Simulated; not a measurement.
Reactions of CH3AlF2S (`C[S][Al]([F])[F]`).

Isolated molecules relaxed with PBE0-D4/def2-TZVP; ΔE leaves out vibrations. CCSD(T)/CBS adds triple-zeta CCSD(T) − MP2 to the extrapolated MP2 energy (def2 sets, frozen cores). This one scheme is used for every species. For Br, Ge outer-core shells are correlated without core-valence functions, which leaves a few kJ/mol of doubt a bond. Scalar relativity is left out up to krypton. Each species was taken in one conformer, which may not be the lowest.

```tsv
reaction	MP2/CBS(def2) (kJ/mol)	CCSD(T)/CBS(def2) (kJ/mol)
`C[S][Al]([F])[F]` + CH₄ → `C[S][Al]([CH3])[F]` + H–F	180	179
`C[S][Al]([F])[F]` + H₂O → `[OH][Al]([F])[F]` + CH₃SH	-26	-26
`C[S][Al]([F])[F]` + SiH₄ → `C[S][Al]([F])[SiH3]` + H–F	177	169
`C[S][Al]([F])[F]` + `C=CC1CC1` → `[F][Al]([F])[CH]1CC1` + `C=CSC`	105	105
`C[S][Al]([F])[F]` + `[CH3][Ge][NH2]` → `C[S][Al]([NH2])[F]` + `[CH3][Ge][F]`	59	55
`C[S][Al]([F])[F]` + HCl → `C[S][Al]([F])[Cl]` + H–F	15	18
`C[S][Al]([F])[F]` + H₂ → `C[S][AlH][F]` + H–F	165	159
`C[S][Al]([F])[F]` + `C[Si](C)(C)[Al]([F])[Cl]` → `C[Si](C)(C)[Al]([F])[F]` + `C[S][Al]([F])[Cl]`	-1	-1
`C[S][Al]([F])[F]` + HBr → `[F][Al]([F])[Br]` + CH₃SH	-51	-49
`C[S][Al]([F])[F]` + `CN[Si](F)(F)OC` → `C[NH][Al]([F])[F]` + `CO[Si](F)(F)SC`	26	29
```

Largest T1 diagnostic: 0.014, for `[CH3][Ge][NH2]`.

Wall times of runs on species here: PBE0-D4/def2-TZVP vibrational analysis (21 runs), 0.15 s to 4.4 min each. They ran on 2 to 4 threads of various AMD EPYC and Intel Xeon processors (where recorded), plus one NVIDIA H100 GPU for 2 of the runs. Some shared hosts and GPUs; development build.
